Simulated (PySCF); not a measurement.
**Ra(OH)2 at several levels of theory**

Computed with PySCF 2.14.0 (density fitting, no spin-orbit coupling) at the geometry relaxed with B3LYP:

```xyz
5
Ra(OH)2 (singlet)
Ra    0.2008   -1.2017    0.0817
O    -0.0180    0.2401    1.9414
H    -0.1439    1.0330    2.4718
O    -0.0180   -0.0248   -1.9561
H    -0.1439    0.6891   -2.5889
```

```tsv
level	basis	state	HOMO (eV)	gap (eV)	charge on Ra1 (e)	dipole about the centre of mass (D)	largest force component (eV/Å)
B3LYP	Ra CRENBL with ECP78, O def2-SVP, H def2-SVP	singlet	-5.76	4.22	1.01	4.70	0.01
revPBE	the same	singlet	-4.50	2.68	0.92	4.36	0.37
M06-L	the same	singlet	-4.48	3.48	1.12	4.80	0.21
BLYP	the same	singlet	-4.45	2.62	0.89	4.29	0.44
B3LYP	Ra CRENBL with ECP78, O def2-TZVP, H def2-TZVP	singlet	-6.10	4.53	1.38	5.36	0.39
B3LYP	Ra cc-pVDZ-X2C, O x2c-SVPall, H x2c-SVPall	singlet	-5.84	4.22	0.94	4.71	0.17
```

Charges are Mulliken's, which hang on the basis. The relaxation used the grid (50, 194), these runs (75, 302) or, all-electron (x2c bases, spin-free X2C Hamiltonian), (99, 590).

**Question.** What does TPSS with Ra CRENBL with ECP78, O def2-SVP, H def2-SVP give here?

**Answer.** state singlet, HOMO (eV) -4.58, gap (eV) 2.93, charge on Ra1 (e) 0.96, dipole about the centre of mass (D) 4.48, largest force component (eV/Å) 0.35. Time: 2.7 s on 2 threads of Arm Neoverse V2, with other jobs on the host, from an already converged density.

In the first row's basis the gap widens with exact exchange: 2.6 to 3.5 eV for BLYP, revPBE, TPSS, M06-L (none); 4.2 eV for B3LYP (a fixed share).
